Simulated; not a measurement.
Relaxation path of SiF2(CH3)2 (start shape: square planar, trans C/F, C/F). Calculation: PBE0/def2-TZVP, restricted.

```xyz
11

Si    -0.6365    -0.6365     0.0000
C      1.2688    -0.6365     0.0000
H      1.6327    -0.6365     1.0275
H      1.6327    -1.5263    -0.5137
H      1.6327     0.2534    -0.5137
C     -0.6365     1.2688     0.0000
H     -0.6365     1.6327    -1.0275
H     -1.5263     1.6327     0.5137
H      0.2534     1.6327     0.5137
F     -2.3482    -0.6365     0.0000
F     -0.6365    -2.3482     0.0000
```
Charge 0, spin multiplicity 1.

Energy above the end point at the optimiser's evaluations (trial steps that it rejected included):

```
evaluation | kcal/mol
        1 | ############################## 74.52
        2 | ############################ 68.90
        3 | ########################### 66.29
        4 | ######################## 59.75
        5 | #################### 50.24
        6 | ################ 39.03
        7 | ########### 27.57
        8 | ####### 17.59
        9 | #### 9.48
       10 | # 3.43
       11 |  0.57
       12 |  0.09
       13 |  0.03
       14 |  0.01
       15 |  0.00
       16 |  0.00
       17 |  0.00
```

Distances along the way (Å):

| evaluation | Si1–F10 | Si1–F11 | Si1–C2 |
|---|---|---|---|
| 1 | 1.71 | 1.71 | 1.91 |
| 4 | 1.62 | 1.62 | 1.90 |
| 7 | 1.63 | 1.63 | 1.87 |
| 10 | 1.60 | 1.60 | 1.84 |
| 13 | 1.60 | 1.60 | 1.85 |
| 17 | 1.60 | 1.60 | 1.85 |

Outcome: the intended bonds are there, in a shape that is tetrahedral; minimum (C2v).
